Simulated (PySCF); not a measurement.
Stepwise substitution at one centre (In N(CH3)2-H). Gas-phase values, no solvent. One relaxed conformer stands for each flexible species; it need not be the lowest. Strings in code marks are SMILES.

Calculation: PBE-D3(BJ)/def2-TZVP // CAM-B3LYP-D3(BJ)/def2-SVP in PySCF. Excitations are Tamm–Dancoff values on a coarser integration grid. The basis has no diffuse functions, so Rydberg states are missing or too high.

| species | HOMO–LUMO gap (eV) | S1 oscillator strength | brightest of the four lowest singlets (TDA) (eV) |
|---|---|---|---|
| 0 of 3 N(CH3)2 replaced by H (`[N]([In]([N](C)C)[N](C)C)(C)C`) | … | 0.002 | 3.91 |
| 1 of 3 N(CH3)2 replaced by H (`C[N](C)[InH][N](C)C` (C–N–In–N torsion -170°, N–In–N–C torsion 9°)) | 3.07 | 0.000 | 3.67 |
| 2 of 3 N(CH3)2 replaced by H (`C[N](C)[InH2]`) | 2.94 | 0.174 | 3.80 |
| 3 of 3 N(CH3)2 replaced by H | … | – | – |

Q: Fill in the missing entries.

A: 
- 0 of 3 N(CH3)2 replaced by H (`[N]([In]([N](C)C)[N](C)C)(C)C`), HOMO–LUMO gap (eV): 2.82
- 3 of 3 N(CH3)2 replaced by H, HOMO–LUMO gap (eV): 4.35
